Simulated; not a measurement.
Reactions of CH$_{3}$BBrN (`BrB1CN1`).

Program: an electronic-structure code. Geometries: PBE0-D4/def2-TZVP. ΔE: electronic, gas phase. CCSD(T)/CBS adds triple-zeta CCSD(T) − MP2 to the extrapolated MP2 energy (def2 sets, frozen cores). This one scheme is used for every species, atoms too. Functionals use def2-TZVPP. B3LYP here is the variant with VWN-RPA as its local correlation; programs differ in this. No spin–orbit coupling; open shells (•) take unrestricted orbitals. Spin–orbit coupling would lower the free atoms: a little for B, C; clearly for Br. Elements past krypton have def2 core potentials. Bonds to Br, Ge, I, In are less sure, by a few kJ/mol each and by 10 to 20 or more in all where they break to atoms, as the def2 sets lack core-valence functions. Scalar relativity is left out up to krypton. Each species was taken in one conformer, which may not be the lowest.

```tsv
reaction	ωB97X-V (kcal/mol)	HF/CBS(def2) (kcal/mol)	B3LYP-D4 (kcal/mol)	r2SCAN-D4 (kcal/mol)
`BrB1CN1` + `[F][GeH2][InH2]` → `[InH2][B]1CN1` + `[F][GeH2][Br]`	4.3	3.4	6.0	5.2
`BrB1CN1` + `B1C[SiH2]1` → `B1CN1` + `Br[SiH]1BC1`	-7.5	-7.5	-7.8	-8.0
`BrB1CN1` + H₂ → `B1CN1` + HBr	10.6	6.9	11.1	12.6
`BrB1CN1` + H–F → `FB1CN1` + HBr	-11.0	-14.8	-11.5	-10.8
`BrB1CN1` + H₂O → `OB1CN1` + HBr	-8.4	-10.9	-8.8	-8.2
`BrB1CN1` → B• + Br• + C• + 3 H• + N•	623.4	435.5	622.7	625.9
`BrB1CN1` + `[SiH3]Cl` → `Cl[SiH2]B1CN1` + HBr	16.4	19.4	16.3	16.7
`BrB1CN1` + CH₄ → `CB1CN1` + HBr	15.3	15.5	15.8	16.3
`BrB1CN1` + `OC(O)(O)I` → `OB1CN1` + `OC(O)(Br)I`	3.3	5.8	3.0	5.9
`BrB1CN1` + `BCC[SiH2]Cl` → `Cl[SiH2]B1CN1` + `BCCBr`	27.4	27.8	27.0	28.2
```

(1) Give the CCSD(T)/CBS values in the same order. (An estimate is asked.)

Largest T1 diagnostic: 0.015, for `[InH2][B]1CN1`.

Answers

(1) The program gave: 4.9, -7.7, 11.9, -8.3, -5.9, 618.8, 16.9, 16.3, 2.1, 27.8 kcal/mol.

Wall times of runs on species here (2 to 13 atoms): PBE0-D4/def2-TZVPP single point (21 runs), 0.05 to 7.5 s each; B3LYP-D4/def2-TZVPP single point (21 runs), 0.1 to 12 s each; r2SCAN-D4/def2-TZVPP single point (21 runs), 0.2 to 13 s each; PBE0-D4/def2-TZVP relaxation (21 runs), 0.15 to 90 s each; CCSD(T)/def2-TZVPP single point (21 runs), 0.1 s to 4.5 min each; PBE0-D4/def2-TZVP vibrational analysis (20 runs), 0.15 s to 8.7 min each. They ran on 2 to 4 threads of various AMD EPYC, Arm Neoverse and Intel Xeon processors (where recorded). Some hosts were shared, and the program was a development build.
